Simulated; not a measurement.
Charge is removed step by step from the 1s1/2 level of neutral radium, starting from [Rn] 7s2. Level of theory: Dirac Kohn-Sham, LDA (Slater exchange, Perdew-Wang correlation), spin-unpolarised, spherical densities, point nucleus (a radial shooting solver on a logarithmic mesh with Libxc functionals). At the starting occupation the eigenvalue is -103945 eV. Estimate the energy to remove one whole electron from this level, the eigenvalue at the end, and how far E(n) bends from a straight line.

Answer. Delta-SCF 104662 eV; final eigenvalue -105373 eV; the deviation from the straight line is -178.690 eV at 0.5 electron removed, the largest on the grid computed. Slater's transition state (half an electron removed) gives 104664 eV. Integrating minus the eigenvalue over the occupation (Janak's theorem) gives 104662 eV. The mean slope of the eigenvalue, de/dn, is 1430 eV per electron.

Timing: 9 timed runs behind this took 0.24 to 0.25 s of wall time each (median 0.25 s), on one thread of Arm Neoverse N1. The hosts were shared, so the times are rough.
